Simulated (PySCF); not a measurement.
Al2(mu-Cl)2(Cl)4 (Al2Cl6), SMILES [Cl][Al]([Cl])[Cl].[Cl][Al]([Cl])[Cl] (of the two monomers; the molecule is their bridged dimer), neutral, multiplicity 1.

Coordinates come from a B3LYP-D3(BJ)/def2-SVP optimisation. The isomer is the one that the SMILES or the coordinates give; other isomers of the formula were not compared.

Level of theory: TDA-LC-ωPBE/def2-SVPD run with PySCF.

Vertical excitations. Isolated molecule, no solvent. State labels are in the subgroup D2h.

| state | symmetry | energy (eV) | λ (nm) | f | main pairs |
|---|---|---|---|---|---|
| S1 | B2u | 8.06 | 154 | 0.021 | HOMO→LUMO 55 %, HOMO−1→LUMO+1 23 % |
| S2 | B3g | 8.10 | 153 | 0.000 | HOMO−1→LUMO 48 %, HOMO→LUMO+1 30 % |
| S3 | B1g | 8.15 | 152 | 0.000 | HOMO−2→LUMO 56 %, HOMO−4→LUMO+1 21 %, HOMO−2→LUMO+4 9 % |
| S4 | Au | 8.23 | 151 | 0.000 | HOMO−4→LUMO 46 %, HOMO−2→LUMO+1 30 %, HOMO−4→LUMO+4 8 % |
| S5 | B2g | 8.35 | 149 | 0.000 | HOMO−3→LUMO 56 %, HOMO−7→LUMO+1 20 %, HOMO−3→LUMO+4 9 % |
| S6 | B1u | 8.56 | 145 | 0.327 | HOMO−5→LUMO 50 %, HOMO−6→LUMO+1 25 %, HOMO−5→LUMO+4 8 % |
| T1 | B2u | 7.63 | 162 | 0 | HOMO→LUMO 48 %, HOMO−1→LUMO+1 25 %, HOMO→LUMO+4 9 % |
| T2 | B3g | 7.66 | 162 | 0 | HOMO−1→LUMO 44 %, HOMO→LUMO+1 28 %, HOMO−1→LUMO+4 10 % |
Triplets are in the Tamm–Dancoff approximation.
